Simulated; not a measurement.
Problem. Ac XVII, configuration [Kr] 4d10 4f14 5s2 5p5 5d5 6p1 (not the ground configuration). All-electron calculation, Dirac Kohn-Sham, PW91, spin-unpolarised, spherical densities, finite nucleus; open shells are shared between the two j in proportion to 2j + 1; Fermi nuclear charge, rms radius 5.6697 fm. Program: a radial shooting solver on a logarithmic mesh with Libxc functionals. Some entries of the table are withheld. Estimate them.

orbital,occ.,eigenvalue (eV),<r> (bohr)
1s1/2,2,-107087.3,0.01434
2s1/2,2,-20010.54,0.05945
2p1/2,2,-19303.37,0.04832
2p3/2,4,-16052.50,0.05814
3s1/2,2,-5223.667,0.1546
3p1/2,2,-4898.952,0.1454
3p3/2,4,-4156.123,0.1632
3d3/2,4,-3629.726,(1)
3d5/2,6,-3476.340,(2)
4s1/2,2,-1528.081,0.3370
4p1/2,2,-1382.497,(3)
4p3/2,4,-1191.272,(4)
4d3/2,4,-955.8475,0.3692
4d5/2,6,-920.2292,0.3799
4f5/2,6,-611.5648,(5)
4f7/2,8,-602.4951,(6)
5s1/2,2,-552.4475,0.6932
5p1/2,1.66667,-495.4271,0.7178
5p3/2,3.33333,-447.3452,0.7826
5d3/2,2,-359.9115,0.8486
5d5/2,3,-351.8153,0.8676
6p1/2,0.333333,-249.7150,1.335
6p3/2,0.666667,-233.0944,1.428

Solution. 
(1) 3d3/2 <r> (bohr): 0.1410
(2) 3d5/2 <r> (bohr): 0.1462
(3) 4p1/2 <r> (bohr): 0.3358
(4) 4p3/2 <r> (bohr): 0.3712
(5) 4f5/2 <r> (bohr): 0.3717
(6) 4f7/2 <r> (bohr): 0.3769

Timing: the calculation behind this took 0.16 s (wall time) on one thread of Arm Neoverse V2. The host was shared, so the time is rough.
